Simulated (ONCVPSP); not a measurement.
Transferability test, ONCV potential for Am (Z = 95)

americium, optimised norm-conserving Vanderbilt (ONCV), made with ONCVPSP 4.0.1 (LDA (Perdew-Zunger), scalar-relativistic). Core [Xe] 4f14 5d10, reference 5f7 6s2 6p6 7s2. Waves: 6s+7s: rc 2.35 bohr, ncon 5, nbas 8, qcut 6.5 1/bohr, 2 projectors; 6p: rc 2.50 bohr, ncon 3, nbas 7, qcut 5.3 1/bohr, 2 projectors, debl 2.5 Ha; d scattering state at 0.3 Ha: rc 2.40 bohr, ncon 5, nbas 8, qcut 3.5 1/bohr, 2 projectors, debl 0.8 Ha; 5f: rc 1.40 bohr, ncon 4, nbas 9, qcut 10.1 1/bohr, 2 projectors, debl 1.7 Ha. Local part: polynomial inside 1.35 bohr (lpopt 5, dvloc0 0 Ha). Core correction: polynomial model core, fcfact 0.15.

In the d channel the program set the typed energies aside and used 0.050, 0.850 Ha.

Energies are relative to the spin-unpolarised reference configuration 5f7 6s2 6p6 7s2; without spin polarisation the order of configurations can differ from experiment. Not all tests gave a result: 1 of 4 tests not solved or not reliable.

```csv
valence configuration,charge,ΔE all-electron (eV),error AE − PS (meV)
5f7 6s2 6p6 7s1,+1,6.647,-5.0
5f7 6s2 6p6 7s0,+2,18.786,-14
5f7 6s2 6p6 6d1 7s0,+1,9.056,-10
```

Note: ghosts flagged at negative energy: s at -81.8 eV; GHOST(+) flagged for p at 69.5 eV. A true bound ghost makes a file unfit for plane-wave use.

Timing: the ONCVPSP run behind this needed 7.1 s of wall time on one thread (processor not recorded).
